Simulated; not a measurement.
Values are calculated unless marked as measured or tabulated.
Species: Cm. Configuration: [Hg] 5f7 6p5 6d1 7s2 7p1 (not the ground configuration). Code: a radial shooting solver on a logarithmic mesh with Libxc functionals. Model: Dirac Kohn-Sham, PBE, spin-unpolarised, spherical densities, point nucleus; open shells fill j = l - 1/2 first.

Normalised radial functions P(r) = r R(r) (large component), r in bohr:

r           6p1/2    5f5/2
0.000621   0.0097   0.0000
0.000862   0.0127   0.0000
0.001206   0.0169   0.0000
0.001675   0.0227   0.0000
0.002343   0.0311   0.0000
0.003253   0.0427   0.0000
0.004552   0.0595   0.0000
0.006319   0.0820   0.0000
0.008842   0.1121   0.0001
0.01227    0.1464   0.0004
0.01718    0.1780   0.0013
0.02404    0.1865   0.0040
0.03337    0.1429   0.0115
0.04669    0.0196   0.0317
0.06481   -0.1529   0.0780
0.0907    -0.2588   0.1727
0.1259    -0.1286   0.3177
0.1762     0.2119   0.4691
0.2446     0.3502   0.4854
0.3422    -0.0412   0.2171
0.4751    -0.5044  -0.2985
0.6648    -0.2654  -0.8080
0.9229     0.5233  -0.9857
1.291      0.9760  -0.8181
1.793      0.7581  -0.5120
2.509      0.3204  -0.2410
3.483      0.0767  -0.0881
4.873      0.0085  -0.0221
6.765      0.0004  -0.0035
9.467      0.0000  -0.0003
13.14      0.0000  0.0000
18.39      0.0000  0.0000

6p1/2: eigenvalue -38.754 eV, 4 radial nodes at r = 0.0486, 0.144, 0.334, 0.748 bohr, <r> = 1.49 bohr, 90 % of the charge inside 2.14 bohr. 5f5/2: eigenvalue -11.230 eV, 1 radial node at r = 0.398 bohr, <r> = 1.19 bohr, 90 % of the charge inside 1.90 bohr.

The run behind this took 0.35 s on one thread (processor not recorded).
